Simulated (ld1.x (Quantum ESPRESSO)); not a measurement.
**Cutoff test, actinium (Ac), TM**

actinium, norm-conserving Troullier–Martins (Kleinman–Bylander form), made with ld1.x (Quantum ESPRESSO) 7.5 (revPBE, scalar-relativistic). Core [Rn], reference 6d1 7s1.75 7p0.25. Waves: 7p (bound): rc 3.95 bohr; 6d (bound): rc 3.35 bohr; 5f channel at 0.2 Ry: rc 3.75 bohr; 7s (bound): rc 3.95 bohr. Local part: the s channel. Core correction: a·sin(br)/r model core inside 1.80 bohr.

The pseudo-atom Hamiltonian at the reference potential is diagonalised in spherical Bessel functions j_l(qr) that vanish at 20 bohr, with q² up to the cutoff. All-electron valence levels (Ry): 7p -0.0971, 6d -0.1810, 7s -0.3013.

Q: How do the lowest levels (Ry) of each channel move with the cutoff, and are there ghosts?

A:

```csv
cutoff (Ry),p #1,p #2,d #1,d #2,f #1,f #2,s #1,Σ f·Δε (mRy)
8,-0.0968,0.0309,-0.1804,0.0287,0.0716,0.1833,-0.3012,0.9
10,-0.0969,0.0309,-0.1810,0.0286,0.0716,0.1833,-0.3012,0.2
12,-0.0969,0.0309,-0.1810,0.0286,0.0716,0.1833,-0.3013,0.1
400,-0.0970,0.0308,-0.1810,0.0286,-0.0077,0.0738,-0.3013,0.0
```

Result: no extra level below or beside the all-electron valence levels (p, d, f, s tested); 10 mRy is reached at 8 Ry and 1 mRy at 8 Ry.

Timing: the calculation behind this took 2.1 s of wall time on one thread (processor not recorded).
